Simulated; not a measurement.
## Molecular dynamics of Al27H3C

Input file:

```yaml
accuracy: low
crystal:
  lattice:
    - [8.591347, 0.0, 0.0]
    - [4.295674, 7.440325, 0.0]
    - [0.0, 0.0, 15.676537]
  atoms:
    - { symbol: Al, position: [0.1111111, 0.1111111, 0.0637896] }
    - { symbol: Al, position: [0.4444444, 0.1111111, 0.0637896] }
    - { symbol: Al, position: [0.7777778, 0.1111111, 0.0637896] }
    - { symbol: Al, position: [0.1111111, 0.4444444, 0.0637896] }
    - { symbol: Al, position: [0.4444444, 0.4444444, 0.0637896] }
    - { symbol: Al, position: [0.7777778, 0.4444444, 0.0637896] }
    - { symbol: Al, position: [0.1111111, 0.7777778, 0.0637896] }
    - { symbol: Al, position: [0.4444444, 0.7777778, 0.0637896] }
    - { symbol: Al, position: [0.7777778, 0.7777778, 0.0637896] }
    - { symbol: Al, position: [-0.11152634, 0.22225715, 0.21088834] }
    - { symbol: Al, position: [0.2217836, 0.2225584, 0.20978789] }
    - { symbol: Al, position: [0.55591088, 0.2225841, 0.21068779] }
    - { symbol: Al, position: [-0.11038625, 0.55626574, 0.21445705] }
    - { symbol: Al, position: [0.22071475, 0.55626195, 0.21438197] }
    - { symbol: Al, position: [0.55563325, 0.55512492, 0.21086616] }
    - { symbol: Al, position: [-0.11038581, 0.88736918, 0.21439091] }
    - { symbol: Al, position: [0.22188955, 0.88858777, 0.20996488] }
    - { symbol: Al, position: [0.55592212, 0.8884215, 0.20979326] }
    - { symbol: Al, position: [0.00276042, 0.00232967, 0.35814497] }
    - { symbol: Al, position: [0.33313472, -0.00020441, 0.35770347] }
    - { symbol: Al, position: [0.661124, 0.00239497, 0.35774549] }
    - { symbol: Al, position: [0.00227224, 0.32792643, 0.35784094] }
    - { symbol: Al, position: [0.33573824, 0.32777088, 0.35775364] }
    - { symbol: Al, position: [0.66642869, 0.33315443, 0.36097004] }
    - { symbol: Al, position: [-0.0003463, 0.6663269, 0.373933] }
    - { symbol: Al, position: [0.33578943, 0.66946474, 0.35804064] }
    - { symbol: Al, position: [0.66132562, 0.66891529, 0.35789833] }
    - { symbol: C, position: [-0.00083947, 0.66598412, 0.50338046] }
    - { symbol: H, position: [-0.0701691, 0.59620109, 0.52735247] }
    - { symbol: H, position: [0.13812338, 0.59704594, 0.52726447] }
    - { symbol: H, position: [-0.07040075, 0.80502544, 0.52718987] }
basis:
  ecutwfc: 420.0
kpoints:
  mp_grid: { grid: [2, 2, 1] }
hamiltonian:
  xc: pbe
  dispersion: d3bj
scf:
  occupations: { method: fermi_dirac, width: 0.15 }
  lower_state_search: "off"
md:
  timestep: 0.5
  n_steps: 30
  ensemble: nvt_langevin
  temperature: 1200.0
  initial_velocities: maxwell_boltzmann
  seed: 750002
  friction: 0.05
  constraints: [{ sites: [0, 1, 2, 3, 4, 5, 6, 7, 8] }]
```

Run as:

```bash
$ dft run input.yaml --threads 1 --pin off --max-ram 3072MiB --backend cpu --events-out ev --progress --plain --runs-dir out
```

It starts from a partly relaxed structure (largest force component 0.07 eV/Å).

Output, in part (step lines):

```
md step     0: t =     0.00 fs  T =  1200.0 K  F+E_penalty+E_count = -14812.57559718 eV  E_kin = 3.412464 eV  (7 SCF iters)
[... lines left out ...]
```

The steps, from the saved trajectory:

| time (fs) | T (K) | potential energy less start (eV) |
| --- | --- | --- |
| 0.0 | 1200 | 0.000 |
| 0.5 | 1242 | 0.019 |
| 1.0 | 1106 | 0.068 |
| 1.5 | 1055 | 0.132 |
| 2.0 | 1035 | 0.192 |
| 2.5 | 1100 | 0.239 |
| 3.0 | 991 | 0.273 |
| 3.5 | 982 | 0.299 |
| 4.0 | 994 | 0.321 |
| 4.5 | 1010 | 0.351 |
| 5.0 | 1001 | 0.384 |
| 5.5 | 999 | 0.417 |
| 6.0 | 1129 | 0.451 |
| 6.5 | 1092 | 0.489 |
| 7.0 | 1151 | 0.531 |
| 7.5 | 1186 | 0.565 |
| 8.0 | 1191 | 0.608 |
| 8.5 | 1081 | 0.648 |
| 9.0 | 1112 | 0.682 |
| 9.5 | 1172 | 0.721 |
| 10.0 | 1149 | 0.760 |
| 10.5 | 1146 | 0.794 |
| 11.0 | 1197 | 0.827 |
| 11.5 | 1128 | 0.872 |
| 12.0 | 1136 | 0.909 |
| 12.5 | 1005 | 0.941 |
| 13.0 | 1183 | 0.972 |
| 13.5 | 1190 | 1.000 |
| 14.0 | 1188 | 1.031 |
| 14.5 | 1116 | 1.063 |
| 15.0 | 1013 | 1.085 |

All steps were run. A run of 0.015 ps of so small a system gives no equilibrium averages. Limits of this set-up: coarse k mesh, thin slab, slab without dipole correction, low accuracy level.

Mean squared displacements from the first frame to the last: Al 0.01 Å², C 0.04 Å², H 0.18 Å².

Last frame:

```xyz
31
Lattice="8.5913 0.0000 0.0000 4.2957 7.4403 0.0000 0.0000 0.0000 15.6765" Properties=species:S:1:pos:R:3
Al 1.432 0.827 1.000
Al 4.296 0.827 1.000
Al 7.160 0.827 1.000
Al 2.864 3.307 1.000
Al 5.728 3.307 1.000
Al 8.591 3.307 1.000
Al 4.296 5.787 1.000
Al 7.160 5.787 1.000
Al 10.023 5.787 1.000
Al 0.004 1.470 3.323
Al 2.799 1.664 3.284
Al 5.684 1.616 3.252
Al 1.504 4.207 3.287
Al 4.431 4.052 3.399
Al 7.268 4.120 3.247
Al 2.860 6.710 3.423
Al 5.611 6.452 3.164
Al 8.613 6.639 3.280
Al 0.097 -0.057 5.516
Al 2.862 -0.111 5.588
Al 5.628 0.022 5.619
Al 1.328 2.436 5.620
Al 4.416 2.463 5.502
Al 7.187 2.494 5.616
Al 2.784 4.976 5.716
Al 5.790 4.967 5.592
Al 8.406 4.972 5.702
C 2.841 4.775 7.825
H 1.976 4.193 8.067
H 3.498 4.500 8.697
H 2.485 5.863 8.062
```

Time of the run: 6.4 min on 1 thread of Arm Neoverse V2, on a shared host, peak memory 1.3 GiB.
